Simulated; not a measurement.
The numbers below are computed, except where a source is named.
Fr4+, 83 electrons, occupied as [Hg] 6p3.

Code: a radial shooting solver on a logarithmic mesh with Libxc functionals. Model: Dirac Kohn-Sham, PBE, spin-unpolarised, spherical densities, finite nucleus; open shells fill j = l - 1/2 first; Fermi nuclear charge, rms radius 5.6951 fm.

Energy parts (eV):
total: -661642.16
kinetic: 787690.58
electron-nucleus: -1685133.10
Hartree: 247544.54
exchange-correlation: -11744.18

Orbitals (lengths in bohr, moments of r in powers of bohr; <r^-3> diverges for s and p1/2):
| orbital | occ. | eigenvalue (eV) | <r^-3> | small-component weight |
|---|---|---|---|---|
| 1s1/2 | 2 | -101141.1 | - | 1.12e-01 |
| 2s1/2 | 2 | -18518.36 | - | 2.61e-02 |
| 2p1/2 | 2 | -17836.99 | - | 2.62e-02 |
| 2p3/2 | 4 | -14928.21 | 28870 | 2.26e-02 |
| 3s1/2 | 2 | -4597.279 | - | 8.87e-03 |
| 3p1/2 | 2 | -4285.386 | - | 8.83e-03 |
| 3p3/2 | 4 | -3625.377 | 6991 | 7.78e-03 |
| 3d3/2 | 4 | -3116.895 | 1236 | 7.67e-03 |
| 3d5/2 | 6 | -2979.337 | 980.7 | 7.40e-03 |
| 4s1/2 | 2 | -1142.214 | - | 3.14e-03 |
| 4p1/2 | 2 | -1003.695 | - | 3.04e-03 |
| 4p3/2 | 4 | -836.7231 | 1782 | 2.64e-03 |
| 4d3/2 | 4 | -612.0521 | 291.1 | 2.43e-03 |
| 4d5/2 | 6 | -580.9768 | 225.2 | 2.33e-03 |
| 4f5/2 | 6 | -287.2984 | 52.93 | 1.98e-03 |
| 4f7/2 | 8 | -279.6758 | 49.86 | 1.94e-03 |
| 5s1/2 | 2 | -260.2182 | - | 9.32e-04 |
| 5p1/2 | 2 | -209.2671 | - | 8.43e-04 |
| 5p3/2 | 4 | -173.4348 | 379.6 | 7.12e-04 |
| 5d3/2 | 4 | -99.5993 | 47.94 | 5.29e-04 |
| 5d5/2 | 6 | -94.5782 | 36.52 | 5.00e-04 |
| 6s1/2 | 2 | -65.1653 | - | 2.15e-04 |
| 6p1/2 | 2 | -51.1839 | - | 1.73e-04 |
| 6p3/2 | 1 | -45.2586 | 62.85 | 1.45e-04 |

The highest occupied level is 6p3/2 at -45.259 eV. The electron density at the nucleus is 4.087e+06 e/bohr^3. For comparison, the ionisation energy in NIST's Atomic Spectra Database is 50 eV (theoretical). In exact Kohn-Sham theory the highest level is minus the ionisation energy, but local and semilocal functionals leave it too shallow, through self-interaction and a potential that decays too fast; potentials with the right tail come closer.

Run on one thread of a shared host, so times are rough (Arm Neoverse V2): 0.15 s of CPU time, 0.15 s wall, 14 iterations on 2228 mesh points.

Beside tabulated values, note that spin-unpolarised runs miss the spin-polarisation part of the exchange energy of open shells.
